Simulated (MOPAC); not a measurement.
Input for MOPAC: PM6 on GaH5O2 (SMILES O.[OH][GaH2]), a point of a bond scan (R = 1.441 Å).

```
PM6 1SCF PRECISE CHARGE=0 THREADS=1
GaH5O2

Ga     0.46839336 1    -0.26021024 1    -0.16401575 1
H      0.85843321 1    -1.55716171 1     0.62068710 1
H      1.42237083 1     0.76880430 1    -0.85816890 1
O     -1.26454899 1    -0.20658085 1    -0.81973923 1
H     -1.96503399 1    -1.46526536 1    -0.76777238 1
O     -0.44062118 1     1.07213284 1     1.32455081 1
H     -1.26636620 1     0.98198028 1     0.80445712 1
H     -0.16173175 1     1.99418262 1     1.26411498 1
```

Output:

```
*******************************************************************************
 **                                                                           **
 **                              MOPAC v23.2.5                                **
 **                                                                           **
 *******************************************************************************
 ** MOPAC's Digital Object Identifier: https://doi.org/10.5281/zenodo.6511958 **
 **                                                                           **
 ** Please cite the open-source release paper for use of this MOPAC version:  **
 ** J. E. Moussa and J. J. P. Stewart (2026)                                  **
 ** MOPAC: An open-source semiempirical molecular orbital program             **
 ** J. Open Source Softw., 11(119), 8025, https://doi.org/10.21105/joss.08025 **
 *******************************************************************************

                              PM6 CALCULATION RESULTS

 *******************************************************************************
 *  PM6        - The PM6 Hamiltonian to be used
 *
 *
 *
 *                 CHARGE ON SYSTEM = 0
 *
 *
 *
 *  PRECISE    - TIGHTER CRITERIA TO BE USED
 *  1SCF       - DO 1 SCF AND THEN STOP
 *  THREADS=1  - MULTI-THREADING NOT USED
 *  T=         - A TIME OF 172800.0 SECONDS REQUESTED
 *  DUMP=N     - RESTART FILE WRITTEN EVERY 7200.0 SECONDS REQUESTED
 *******************************************************************************
PM6 1SCF PRECISE CHARGE=0 THREADS=1
 GaH5O2

   ATOM   CHEMICAL          X               Y               Z
  NUMBER   SYMBOL      (ANGSTROMS)     (ANGSTROMS)     (ANGSTROMS)

     1      Ga          0.46839336  *  -0.26021024  *  -0.16401575  *
     2       H          0.85843321  *  -1.55716171  *   0.62068710  *
     3       H          1.42237083  *   0.76880430  *  -0.85816890  *
     4       O         -1.26454899  *  -0.20658085  *  -0.81973923  *
     5       H         -1.96503399  *  -1.46526536  *  -0.76777238  *
     6       O         -0.44062118  *   1.07213284  *   1.32455081  *
     7       H         -1.26636620  *   0.98198028  *   0.80445712  *
     8       H         -0.16173175  *   1.99418262  *   1.26411498  *



          CARTESIAN COORDINATES

    NO.       ATOM           X           Y           Z

     1        Ga          0.4684     -0.2602     -0.1640
     2         H          0.8584     -1.5572      0.6207
     3         H          1.4224      0.7688     -0.8582
     4         O         -1.2645     -0.2066     -0.8197
     5         H         -1.9650     -1.4653     -0.7678
     6         O         -0.4406      1.0721      1.3246
     7         H         -1.2664      0.9820      0.8045
     8         H         -0.1617      1.9942      1.2641

 General Reference for PM6:
 "Optimization of Parameters for Semiempirical Methods V: Modification of NDDO Approximations
 and Application to 70 Elements", J. J. P. Stewart, J. Mol. Mod., 13, 1173-1213 (2007)
 URL: https://link.springer.com/article/10.1007/s00894-007-0233-4

           Empirical Formula: H5 O2 Ga  =     8 atoms



      MOLECULAR POINT GROUP   :   C1


      RHF CALCULATION, NO. OF DOUBLY OCCUPIED LEVELS = 10


 -------------------------------------------------------------------------------
 PM6 1SCF PRECISE CHARGE=0 THREADS=1
 GaH5O2



     1SCF WAS SPECIFIED, SO BFGS WAS NOT USED
     SCF FIELD WAS ACHIEVED


                              PM6 CALCULATION
                                                       MOPAC v23.2.5 Linux




          FINAL HEAT OF FORMATION =        -59.74226 KCAL/MOL =    -249.96162 KJ/MOL


          COSMO AREA              =        101.15 SQUARE ANGSTROMS
          COSMO VOLUME            =         82.30 CUBIC ANGSTROMS

          IONIZATION POTENTIAL    =         10.315884 EV
          HOMO LUMO ENERGIES (EV) =        -10.316  0.597
          NO. OF FILLED LEVELS    =         10
          MOLECULAR WEIGHT        =        106.7733         POINT GROUP:  C1

          MOLECULAR DIMENSIONS (Angstroms)

            Atom       Atom       Distance
            H     8    H     5     4.39866
            H     7    H     3     3.16407
            O     4    H     2     2.63486


          SCF CALCULATIONS        =          1





   ATOM   CHEMICAL          X               Y               Z
  NUMBER   SYMBOL      (ANGSTROMS)     (ANGSTROMS)     (ANGSTROMS)

     1      Ga          0.46839336  *  -0.26021024  *  -0.16401575  *
     2       H          0.85843321  *  -1.55716171  *   0.62068710  *
     3       H          1.42237083  *   0.76880430  *  -0.85816890  *
     4       O         -1.26454899  *  -0.20658085  *  -0.81973923  *
     5       H         -1.96503399  *  -1.46526536  *  -0.76777238  *
     6       O         -0.44062118  *   1.07213284  *   1.32455081  *
     7       H         -1.26636620  *   0.98198028  *   0.80445712  *
     8       H         -0.16173175  *   1.99418262  *   1.26411498  *

                             CARTESIAN COORDINATES

   1   Ga        0.468393360    -0.260210240    -0.164015750
   2    H        0.858433210    -1.557161710     0.620687100
   3    H        1.422370830     0.768804300    -0.858168900
   4    O       -1.264548990    -0.206580850    -0.819739230
   5    H       -1.965033990    -1.465265360    -0.767772380
   6    O       -0.440621180     1.072132840     1.324550810
   7    H       -1.266366200     0.981980280     0.804457120
   8    H       -0.161731750     1.994182620     1.264114980


           Empirical Formula: H5 O2 Ga  =     8 atoms



      MOLECULAR POINT GROUP   :   C1


                  EIGENVALUES
 -31.29176 -25.14752 -19.61834 -17.82492 -15.38046 -14.10224 -13.15560 -12.14438
 -11.19607 -10.31588   0.59685   1.08556   2.76325   3.61322   3.99171   5.03074
   5.38371


              NET ATOMIC CHARGES AND DIPOLE CONTRIBUTIONS

  ATOM NO.   TYPE          CHARGE      No. of ELECS.   s-Pop       p-Pop
    1         Ga          -0.198439        3.1984     1.28855     1.90989
    2          H           0.133611        0.8664     0.86639
    3          H           0.140243        0.8598     0.85976
    4          O          -0.670636        6.6706     1.88944     4.78119
    5          H           0.395695        0.6043     0.60431
    6          O          -0.473831        6.4738     1.75481     4.71902
    7          H           0.352426        0.6476     0.64757
    8          H           0.320932        0.6791     0.67907
 DIPOLE           X         Y         Z       TOTAL
 POINT-CHG.     0.011    -0.057     1.454     1.455
 HYBRID        -0.986     0.333    -0.147     1.051
 SUM           -0.975     0.276     1.307     1.654


          ATOMIC ORBITAL ELECTRON POPULATIONS

     Atom    s        px        py        pz
    1 Ga   1.28855   0.62387   0.78458   0.50144
    2  H   0.86639
    3  H   0.85976
    4  O   1.88944   1.49127   1.46350   1.82643
    5  H   0.60431
    6  O   1.75481   1.53311   1.43552   1.75040
    7  H   0.64757
    8  H   0.67907

 **********************
 *                    *
 * JOB ENDED NORMALLY *
 *                    *
 **********************




 == MOPAC DONE ==
```

The run finished.

Cost: around 0.03 core-seconds (rough).
